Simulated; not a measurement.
Reactions of C2H7BSSi (`[SiH3]CBC=S`).

Computed with an electronic-structure code on PBE0-D4/def2-TZVP structures; ΔE is electronic, products minus reactants. CBS: MP2 limit from def2 TZ/QZ plus the TZ coupled-cluster correction, frozen cores. This one scheme is used for every species. DFT in def2-TZVPP. For As, Se outer-core shells are correlated without core-valence functions, which leaves a few kJ/mol of doubt a bond. Scalar relativity is left out up to krypton. One conformer a species, not always the lowest. Close contacts that the SMILES don't draw, and that count in the energies: S···B 2.17 Å in `BC=S`.

| reaction | ωB97M-V (kJ/mol) | CCSD/CBS(def2) (kJ/mol) | PBE0-D4 (kJ/mol) | MP2/CBS(def2) (kJ/mol) |
| --- | --- | --- | --- | --- |
| `[SiH3]CBC=S` → `BSC(=C)[SiH3]` | -36 | -39 | -37 | -40 |
| `[SiH3]CBC=S` + `OCCO` → `OCCO[SiH3]` + `CBC=S` | -75 | -78 | -68 | -77 |
| `[SiH3]CBC=S` + H₂ → `BC[SiH3]` + `C=S` | 5 | -2 | 14 | 15 |
| `[SiH3]CBC=S` + `C[Se]CO` → `OBC[SiH3]` + `C[Se]CC=S` | -193 | -197 | -190 | -206 |
| `[SiH3]CBC=S` → `S[SiH]1BCC1` | -40 | -41 | -53 | -40 |
| `[SiH3]CBC=S` + `OBF` → `FBOC[SiH3]` + `BC=S` | 125 | 131 | 126 | 137 |
| `[SiH3]CBC=S` + `OC(Cl)O[SiH3]` → `[SiH3]OBC=S` + `OC(Cl)C[SiH3]` | -126 | -137 | -116 | -133 |
| `[SiH3]CBC=S` + `C[AsH][SiH3]` → `[SiH3]C[AsH][SiH3]` + `CBC=S` | 13 | 13 | 12 | 11 |
| `[SiH3]CBC=S` → `CC1B[SiH2]S1` | -32 | -36 | -46 | -36 |
| `[SiH3]CBC=S` + H₂S → `S=CBS` + `C[SiH3]` | -69 | -71 | -71 | -74 |

Give the CCSD(T)/CBS values in the same order. (Best estimate.)

Computed: -38, -76, 7, -196, -35, 130, -133, 12, -31, -72 kJ/mol.

Largest T1 diagnostic: 0.021, for `BC=S`.

Wall times of runs on species here (2 to 13 atoms): PBE0-D4/def2-TZVPP single point (24 runs), 0.05 to 7 s each; wB97M-V/def2-TZVPP single point (24 runs), 0.15 to 30 s each; PBE0-D4/def2-TZVP relaxation (24 runs), 0.15 s to 2.3 min each; PBE0-D4/def2-TZVP vibrational analysis (14 runs), 0.15 s to 3.5 min each. They ran on 2 to 4 threads of various AMD EPYC, Arm Neoverse and Intel Xeon processors (where recorded). Some hosts were shared, and the program was a development build.
